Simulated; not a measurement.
Ba2+, 54 electrons, occupied as [Xe] (the NIST ground configuration).

All-electron calculation, scalar-relativistic Kohn-Sham, r2SCAN, spin-polarised, spherical densities, finite nucleus; meta-GGA in the generalised Kohn-Sham scheme; Fermi nuclear charge, rms radius 4.8378 fm. Program: a radial shooting solver on a logarithmic mesh with Libxc functionals.

Energy parts (eV):
| part | energy |
|---|---|
| total | -221384.16 |
| kinetic | 233703.79 |
| electron-nucleus | -534965.63 |
| Hartree | 85259.87 |
| exchange-correlation | -5382.18 |

Orbitals (lengths in bohr, moments of r in powers of bohr; r(max) is where P^2 peaks; r(90%) holds 90 % of the orbital's charge):
| orbital | occ. | eigenvalue (eV) | r(max) | <1/r> | r(90%) |
|---|---|---|---|---|---|
| 1s | 2 | -37332.84 | 0.01642 | 60.69 | 0.0461 |
| 2s | 2 | -5929.805 | 0.09283 | 13.97 | 0.170 |
| 2p | 6 | -5315.458 | 0.07464 | 13.27 | 0.157 |
| 3s | 2 | -1268.658 | 0.2659 | 5.059 | 0.428 |
| 3p | 6 | -1070.513 | 0.2603 | 4.792 | 0.434 |
| 3d | 10 | -783.0611 | 0.2154 | 4.534 | 0.417 |
| 4s | 2 | -261.6556 | 0.6252 | 2.078 | 0.968 |
| 4p | 6 | -197.3706 | 0.6535 | 1.915 | 1.04 |
| 4d | 10 | -103.7142 | 0.6950 | 1.653 | 1.21 |
| 4f | 0 | -9.5248 | 0.8182 | 0.9729 | 2.61 |
| 5s | 2 | -46.8597 | 1.476 | 0.7994 | 2.36 |
| 5p | 6 | -31.3865 | 1.668 | 0.6848 | 2.75 |

The highest occupied level is 5p at -31.386 eV. Summed over all electrons, <r^2> = 43.98 bohr^2, which gives a Langevin (diamagnetic) susceptibility term of -34.8 x 10^-6 cm^3/mol. For comparison, the ionisation energy in NIST's Atomic Spectra Database is 35.844 eV (measured). In exact Kohn-Sham theory the highest level is minus the ionisation energy, but local and semilocal functionals leave it too shallow, through self-interaction and a potential that decays too fast; potentials with the right tail come closer. The density falls to 0.001 e/bohr^3 at r = 3.73 bohr. The electron density at the nucleus is 3.342e+05 e/bohr^3 (large components only).

Time and hardware: the calculation behind this took 0.18 s (wall time) on one thread (processor not recorded).
